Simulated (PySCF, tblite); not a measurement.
# A complex of fluorosilane and cyanide

A gas-phase complex of fluorosilane and cyanide; charge -1, singlet. The structure comes from a short search (6 tight-binding starts) and was relaxed by PBE0-D3(BJ)/def2-TZVPD; another way of binding may lie lower. No frequency run checks that it is a minimum.

| part | name | SMILES | atoms | charge | multiplicity |
| --- | --- | --- | --- | --- | --- |
| 1 | fluorosilane | F[SiH3] | 1–5 | 0 | 1 |
| 2 | cyanide | [C-]#N | 6–7 | -1 | 1 |

```tsv
atom	part	x (Å)	y (Å)	z (Å)
Si1	1	0.417	0.121	-0.048
F2	1	-0.834	-1.010	0.212
H3	1	-0.227	1.156	0.813
H4	1	0.198	0.151	-1.524
H5	1	1.460	-0.779	0.528
C6	2	2.728	2.199	-0.517
N7	2	1.870	1.428	-0.347
```

| contact | kind (by geometry) | distance (Å) | angle (°) |
| --- | --- | --- | --- |
| Si1···N7 | bond | 1.977 | - |

The parts are joined by the bond Si1–N7, so these are energies of forming such bonds; deforming the relaxed parts to their shape in the adduct costs 17.5 kcal/mol, which the interaction energies leave out.

Interaction energies are complex less parts, with the parts frozen as they stand in it; counterpoise-corrected, in kcal/mol (PySCF). The CCSD(T) estimate is Hartree-Fock/aug-cc-pVQZ, plus the MP2 correlation part extrapolated as X⁻³ from aug-cc-pVTZ and aug-cc-pVQZ, plus CCSD(T) less MP2 in aug-cc-pVDZ; noble-gas cores are frozen. It isn't the exact limit.

(1) Give the interaction energy at each level run.

(2) What holds them together? Decompose the wB97M-D3(BJ)/def2-TZVPD energy: frozen parts, their antisymmetrised product, then relaxation.

The parts were also relaxed and run alone, at the levels used for the complex: shieldings by PBE0/aug-pcSseg-2; core levels by delta-SCF with SCAN, aug-pcX-2 on the ionised atom and aug-pcseg-1 elsewhere, spin-free X2C (2p3/2 is the spin-free 2p value less a third of a first-order spin-orbit splitting).

(3) How do these values change when the complex forms?

Answers

(1) 
| level | interaction | superposition error removed |
| --- | --- | --- |
| Hartree-Fock/aug-cc-pVQZ | -38.82 | - |
| wB97M-D3(BJ)/def2-TZVPD | -44.07 | -0.85 |
| PBE0-D3(BJ)/def2-TZVPD | -46.26 | -0.84 |
| MP2/aug-cc-pVQZ | -44.70 | -0.73 |
| CCSD(T), estimated basis limit | -44.22 | - |

(2) electrostatic -95.6, Pauli repulsion +118.9, orbital relaxation -66.5, dispersion correction -1.7 kcal/mol, which sum to the value before the counterpoise correction; the Pauli term holds the exchange-correlation of the frozen density too. Of the attraction, 58 % is electrostatic, 41 % is orbital relaxation, 1 % is dispersion correction.

(3) 
```
                 property   alone  in the complex  change
   shielding of Si1 (ppm)   358.3           478.9  +120.6
    shielding of N7 (ppm)   -42.2           -15.4   +26.8
Si1 2p3/2 core level (eV)  108.44          102.48   -5.97
    F2 1s core level (eV)  692.75          685.98   -6.77
    N7 1s core level (eV)  397.50          399.77   +2.27
```

The core-hole state of N7 is spin-contaminated (⟨S²⟩ 0.80 against 0.75 for a pure doublet), so that value and differences from it are less sure.
